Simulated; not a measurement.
Program: an electronic-structure code.

input.yaml

```yaml
crystal:
  periodic: [false, false, false]
  atoms:
    - { symbol: B, position_ang: [0.017608, -0.09494, 0.055835] }
    - { symbol: "N", position_ang: [0.003918, -0.030665, 1.45662] }
    - { symbol: H, position_ang: [-0.816391, -0.191608, 2.019359] }
    - { symbol: H, position_ang: [0.837872, 0.185615, 1.978339] }
    - { symbol: Cl, position_ang: [1.591532, 0.224606, -0.798328] }
    - { symbol: O, position_ang: [-1.05244, -0.379335, -0.758004] }
    - { symbol: H, position_ang: [0.167608, 0.00506, 0.055835] }
basis:
  gaussian: { orbitals: "6-31G" }
hamiltonian:
  xc: pbe0
md:
  timestep: 0.25
  n_steps: 25
  ensemble: nvt_langevin
  temperature: 1500.0
  initial_velocities: maxwell_boltzmann
  seed: 759191
  friction: 0.05
```

Command:

```bash
$ dft run input.yaml --threads 1 --pin off --max-ram 2048MiB --backend cpu --events-out ev --progress --plain --runs-dir out
```

Q: Is this a sound run?

A: The last atom was typed 0.18 Å from the first. The program accepted the input, but its numbers aren't properties of this system. The run went to its last step.

```
md step     0: t =     0.00 fs  T =  1285.7 K  F+E_penalty+E_count = -16574.75653302 eV  E_kin = 1.163340 eV  (27 SCF iters)
md step     1: t =     0.25 fs  T = 264745.4 K  F+E_penalty+E_count = -16763.26582283 eV  E_kin = 239.546901 eV  (36 SCF iters)
md step     2: t =     0.50 fs  T = 273277.6 K  F+E_penalty+E_count = -16771.02494689 eV  E_kin = 247.266994 eV  (35 SCF iters)
md step     3: t =     0.75 fs  T = 268875.9 K  F+E_penalty+E_count = -16772.67180804 eV  E_kin = 243.284260 eV  (35 SCF iters)
md step     4: t =     1.00 fs  T = 263780.6 K  F+E_penalty+E_count = -16774.00546900 eV  E_kin = 238.674000 eV  (34 SCF iters)
md step     5: t =     1.25 fs  T = 255167.9 K  F+E_penalty+E_count = -16773.23770835 eV  E_kin = 230.880982 eV  (36 SCF iters)
md step     6: t =     1.50 fs  T = 245155.3 K  F+E_penalty+E_count = -16771.85819301 eV  E_kin = 221.821439 eV  (42 SCF iters)
md step     7: t =     1.75 fs  T = 237458.2 K  F+E_penalty+E_count = -16770.60139836 eV  E_kin = 214.856933 eV  (46 SCF iters)
md step     8: t =     2.00 fs  T = 232385.0 K  F+E_penalty+E_count = -16769.60930681 eV  E_kin = 210.266550 eV  (50 SCF iters)
md step     9: t =     2.25 fs  T = 225805.9 K  F+E_penalty+E_count = -16768.85289043 eV  E_kin = 204.313680 eV  (43 SCF iters)
md step    10: t =     2.50 fs  T = 218690.0 K  F+E_penalty+E_count = -16768.26992713 eV  E_kin = 197.875094 eV  (44 SCF iters)
md step    11: t =     2.75 fs  T = 212996.2 K  F+E_penalty+E_count = -16767.80135988 eV  E_kin = 192.723235 eV  (47 SCF iters)
md step    12: t =     3.00 fs  T = 204853.1 K  F+E_penalty+E_count = -16767.40150525 eV  E_kin = 185.355147 eV  (52 SCF iters)
md step    13: t =     3.25 fs  T = 200766.4 K  F+E_penalty+E_count = -16767.10084401 eV  E_kin = 181.657487 eV  (368 SCF iters)
md step    14: t =     3.50 fs  T = 196116.4 K  F+E_penalty+E_count = -16766.82542754 eV  E_kin = 177.450075 eV  (119 SCF iters)
md step    15: t =     3.75 fs  T = 192878.3 K  F+E_penalty+E_count = -16766.60137875 eV  E_kin = 174.520163 eV  (187 SCF iters)
md step    16: t =     4.00 fs  T = 186697.5 K  F+E_penalty+E_count = -16766.42842663 eV  E_kin = 168.927670 eV  (73 SCF iters)
md step    17: t =     4.25 fs  T = 180785.7 K  F+E_penalty+E_count = -16766.29372102 eV  E_kin = 163.578505 eV  (51 SCF iters)
md step    18: t =     4.50 fs  T = 175185.4 K  F+E_penalty+E_count = -16766.19273254 eV  E_kin = 158.511230 eV  (50 SCF iters)
md step    19: t =     4.75 fs  T = 169717.2 K  F+E_penalty+E_count = -16766.12603527 eV  E_kin = 153.563500 eV  (47 SCF iters)
md step    20: t =     5.00 fs  T = 166508.5 K  F+E_penalty+E_count = -16766.06709941 eV  E_kin = 150.660199 eV  (47 SCF iters)
md step    21: t =     5.25 fs  T = 163686.9 K  F+E_penalty+E_count = -16765.99838137 eV  E_kin = 148.107178 eV  (44 SCF iters)
md step    22: t =     5.50 fs  T = 158119.0 K  F+E_penalty+E_count = -16765.90967757 eV  E_kin = 143.069211 eV  (46 SCF iters)
md step    23: t =     5.75 fs  T = 154170.8 K  F+E_penalty+E_count = -16765.79538870 eV  E_kin = 139.496783 eV  (47 SCF iters)
md step    24: t =     6.00 fs  T = 147852.3 K  F+E_penalty+E_count = -16765.65730086 eV  E_kin = 133.779762 eV  (47 SCF iters)
md step    25: t =     6.25 fs  T = 143255.7 K  F+E_penalty+E_count = -16765.49868441 eV  E_kin = 129.620580 eV  (110 SCF iters)
Total energy: -16765.49871330 eV, -616.1207136505 hartree
Atom 0 at    -0.831361    -0.777681     0.252404 Å, force     4.831999     4.087886     1.134638 eV/Å
Atom 1 at     0.012284     0.071737     1.431686 Å, force    -6.621422    -3.155216    -1.206389 eV/Å
Atom 2 at    -0.962995    -0.048559     1.963345 Å, force     2.756393     1.730823     0.328267 eV/Å
Atom 3 at     0.834921     0.073375     2.030278 Å, force     0.036183    -1.145585    -0.495773 eV/Å
Atom 4 at     1.651781     0.201818    -0.840358 Å, force     0.449999     0.193923     0.029567 eV/Å
Atom 5 at    -1.180200    -0.366842    -0.864540 Å, force    -1.438576    -1.700503     0.212464 eV/Å
Atom 6 at     9.320977     6.410820     0.445918 Å, force    -0.014577    -0.011328    -0.002773 eV/Å
Dipole moment:     0.514876     0.150695     1.145908 e Å
```

Cost: the PBE0/6-31G dynamics run behind this (7 atoms in its input) took 65 s on one thread of Arm Neoverse V1, with a peak memory of 0.11 GiB. The host was shared, and the program was a development build.
